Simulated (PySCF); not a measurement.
Someone meant to run CCSD/STO-3G run with PySCF on B2F4, charge +1, doublet, at a GFN2-xTB geometry (a state made from the parent by changing its charge; the spin is typed, not shown lowest).

Input for PySCF:
```python
from pyscf import gto, scf, cc

mol = gto.Mole()
mol.atom = '''
F 
B  1 1.269631
F  2 1.269631 1 127.585979
B  2 1.965106 1 116.207011 3 -180.000000
F  4 1.269631 2 116.207010 1 84.861954
F  4 1.269631 5 127.585979 2 179.999999
'''
mol.basis = 'stto-3g'
mol.charge = 1
mol.spin = 1
mol.verbose = 4
mol.build()

mf = scf.UHF(mol)
mf.kernel()

mycc = cc.CCSD(mf)
mycc.kernel()
print('E(CCSD) = %.10f' % mycc.e_tot)
```

The log (banner, timings and long lists left out):

```
Traceback (most recent call last):
  File "site-packages/pyscf/gto/basis/__init__.py", line 695, in load
  File "site-packages/basis_set_exchange/api.py", line 213, in get_basis
  File "site-packages/basis_set_exchange/api.py", line 84, in _get_basis_metadata
KeyError: 'Basis set stto-3g does not exist'

During handling of the above exception, another exception occurred:

Traceback (most recent call last):
  File "input.py", line 16, in <module>
  File "site-packages/pyscf/gto/mole.py", line 2563, in build
  File "site-packages/pyscf/gto/mole.py", line 458, in format_basis
  File "site-packages/pyscf/gto/mole.py", line 493, in converter
  File "site-packages/pyscf/gto/mole.py", line 486, in load
  File "site-packages/pyscf/gto/basis/__init__.py", line 698, in load
pyscf.lib.exceptions.BasisNotFoundError: stto-3g
```

**Question.** Diagnose this run.

**Answer.** The basis name is misspelt as stto-3g. The program stops before any SCF cycle: `pyscf.lib.exceptions.BasisNotFoundError: stto-3g`. Mend: type STO-3G.
```diff
 '''
-mol.basis = 'stto-3g'
+mol.basis = 'sto-3g'
 mol.charge = 1
```
The mended run converges to -441.03366 Eh.
